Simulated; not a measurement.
Input:

Input:
```yaml
crystal:
  periodic: [false, false, false]
  atoms:
    - {symbol: Ga, position_ang: [0.03908312, 0.00901922, 0.02739589]}
    - {symbol: H, position_ang: [-0.34102489, -1.49850867, -0.35503713]}
    - {symbol: H, position_ang: [-0.87055175, 1.21891281, -0.49423555]}
basis:
  gaussian:
    orbitals: def2-TZVPD
hamiltonian:
  xc: {name: B97M-V}
magnetization: {spin_polarized: true, initial_magnetization: 1}
output: {forces: true}
```

Task: What final total energy does it print?

Result: -1925.61829 Eh (B97M-V/def2-TZVPD). The basis has 72 functions.
